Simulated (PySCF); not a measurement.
Question: Give a PBE0-D3(BJ)/def2-SVP geometry of Au(CO)(CN) (`N#[C][Au]<-[C-]#[O+]`). (Singlet state.)

Answer: 
```
atom  x, y, z in Å
Au1    0.0013    0.0022    0.0223
C2     0.0532    0.0349    1.9670
O3     0.0823    0.0540    3.0943
C4    -0.0519   -0.0336   -1.9608
N5    -0.0849   -0.0575   -3.1229
```

Orientation and origin are arbitrary. Atoms count from 1 in this order. The Au–C distances run from 1.946 Å (Au1–C2) to 1.984 Å (Au1–C4), a spread of 0.038 Å.

Bonds between heavy atoms (Å): Au1–C2 1.946, Au1–C4 1.984, C2–O3 1.128, C4–N5 1.163.

Method used: PySCF, PBE0-D3(BJ)/def2-SVP geometry optimisation, gas phase, def2 core potentials past Kr.

Point group: C∞v (every atom within 0.08 Å of its image). PBE0-D3(BJ)/def2-SVP frequencies: not computed here.

The run took 42 s of wall time on Arm Neoverse V1, one thread, shared host. That covers the optimisation of the geometry.
